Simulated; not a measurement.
Cf81+, configuration [Ne] 3s2 3p5.

All-electron calculation, non-relativistic Kohn-Sham, LDA (Slater exchange, Perdew-Wang correlation), spin-unpolarised, spherical densities, point nucleus; relativity is left out, which matters for an element this heavy. Program: a radial shooting solver on a logarithmic mesh with Libxc functionals.

Energy parts (hartree):
total: -21356.1099
kinetic: 21354.2343
electron-nucleus: -44248.1131
Hartree: 1736.4335
exchange-correlation: -198.6646

Orbitals (lengths in bohr, moments of r in powers of bohr):
orbital,occ.,eigenvalue (hartree),<r^2>
1s,2,-4476.923,0.0003178
2s,2,-998.6838,0.004752
2p,6,-979.4215,0.003476
3s,2,-413.6435,0.02523
3p,5,-406.0487,0.02256

The highest occupied level is 3p at -11049.1 eV. The electron density at the nucleus is 6.787e+05 e/bohr^3. Virial ratio -V/T = 2.00009. The density falls to 0.001 e/bohr^3 at r = 0.45 bohr.

The calculation behind this needed 0.04 s of wall time on one thread (processor not recorded).
